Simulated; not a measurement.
Computed with an electronic-structure code on PBE0-D4/def2-TZVP structures; ΔE is electronic, products minus reactants. CCSD(T)/CBS adds triple-zeta CCSD(T) − MP2 to the extrapolated MP2 energy (def2 sets, frozen cores). This one scheme is used for every species. DFT in def2-TZVPP. One conformer a species, not always the lowest.

Consider the substitution at a C–C bond: `C=CCC(C)C` + tert-butanol → `CC(C)COC(C)(C)C` + ethylene.

`C=CCC(C)C`:

```xyz
18

C     2.240    0.608    1.118
C     1.305    0.847    0.209
C     0.787   -0.157   -0.768
C    -0.698   -0.514   -0.594
C    -1.606    0.692   -0.788
C    -0.956   -1.186    0.746
H     2.705   -0.369    1.207
H     2.579    1.378    1.802
H     0.872    1.844    0.157
H     0.928    0.232   -1.784
H     1.385   -1.071   -0.693
H    -0.931   -1.237   -1.385
H    -1.465    1.429    0.007
H    -1.417    1.188   -1.744
H    -2.657    0.392   -0.769
H    -0.729   -0.509    1.574
H    -0.337   -2.078    0.870
H    -2.003   -1.488    0.836
```

`CC(C)(C)O`:

Z-matrix (Å, degrees):
```
C
C 1 1.523
H 1 1.093 2 111.3
H 1 1.092 2 110.2 3 120.5
H 1 1.095 2 110.7 3 -119.7
C 2 1.517 1 110.8 3 -61.9
C 2 1.523 1 110.7 3 61.4
O 2 1.426 1 109.7 3 -177.5
H 6 1.092 2 110.2 1 -178.1
H 6 1.092 2 110.2 1 -58.7
H 6 1.092 2 110.8 1 61.6
H 7 1.093 2 111.3 1 -61.3
H 7 1.092 2 110.2 1 178.2
H 7 1.095 2 110.7 1 58.4
H 8 0.961 2 108.1 1 -60.8
```

`CC(C)COC(C)(C)C`:

```xyz
27

C    -2.442    1.018    0.246
C    -2.034   -0.353   -0.270
C    -2.930   -1.447    0.289
C    -0.584   -0.656    0.059
O     0.233    0.284   -0.589
C     1.614    0.325   -0.233
C     2.268   -1.042   -0.393
C     2.215    1.310   -1.220
C     1.787    0.843    1.190
H    -2.382    1.051    1.339
H    -1.788    1.795   -0.152
H    -3.470    1.254   -0.037
H    -2.119   -0.353   -1.363
H    -3.977   -1.262    0.038
H    -2.857   -1.492    1.380
H    -2.660   -2.431   -0.105
H    -0.340   -1.676   -0.269
H    -0.450   -0.620    1.151
H     1.890   -1.761    0.338
H     3.347   -0.960   -0.248
H     2.085   -1.436   -1.395
H     3.282    1.446   -1.033
H     2.081    0.949   -2.242
H     1.719    2.279   -1.132
H     1.282    1.805    1.304
H     1.383    0.150    1.930
H     2.847    0.981    1.416
```

`C=C`:

```xyz
6

C    -0.118   -0.222   -0.612
C     0.118    0.222    0.612
H    -0.481   -1.228   -0.792
H     0.040    0.402   -1.485
H     0.480    1.228    0.792
H    -0.040   -0.402    1.485
```

```
             level  ΔE (kJ/mol)  difference from CCSD(T)/CBS
         r2SCAN-D4         43.5                         -1.7
           PBE0-D4         46.7                          1.5
           ωB97M-V         41.8                         -3.4
              PBE0         49.5                          4.3
     HF/def2-TZVPP         41.2                         -4.0
    MP2/def2-TZVPP         48.6                          3.4
CCSD(T)/def2-TZVPP         42.0                         -3.2
     HF/def2-QZVPP         41.5                         -3.7
    MP2/def2-QZVPP         50.6                          5.4
    CCSD/CBS(def2)         46.0                          0.8
       CCSD(T)/CBS         45.2                            0
```

Largest T1 diagnostic among the species: 0.011.

The D4 term adds −3.4 kJ/mol with B3LYP and −2.8 kJ/mol with PBE0; it sums over pairs of atoms, weighted by their polarisabilities, and B3LYP, whose exchange is more repulsive, gets the larger term.

B3LYP here is the variant with VWN-RPA as its local correlation; programs differ in this.

CCSD(T)/CBS has its own doubt, a few kJ/mol and more with outer-core shells, so smaller differences from it don't rank the levels.

Wall-clock times of runs on species here (6 to 27 atoms): B97M-V/def2-TZVPP single point (3 runs), 1.6 to 13 s each on 2 to 4 threads, plus one NVIDIA H100 GPU for one of the runs; PBE0-D4/def2-TZVPP single point (4 runs), 0.5 to 8.5 s each on 2 to 4 threads, plus one NVIDIA H100 GPU for 2 of the runs; CCSD(T)/def2-QZVPP single point, 7 s on one NVIDIA H100 GPU, with 2 threads; wB97M-V/def2-TZVPP single point (4 runs), 2 to 19 s each on 2 to 4 threads, plus one NVIDIA H100 GPU for 2 of the runs; PBE0-D4/def2-TZVP vibrational analysis, 12 s on 2 threads; CCSD(T)/def2-TZVPP single point (4 runs), 2.7 s to 17 min each on 2 to 4 threads, plus one NVIDIA H100 GPU for 2 of the runs. They ran on AMD EPYC 7R13 or Arm Neoverse V1. The hosts and some GPUs were shared, and the program was a development build.
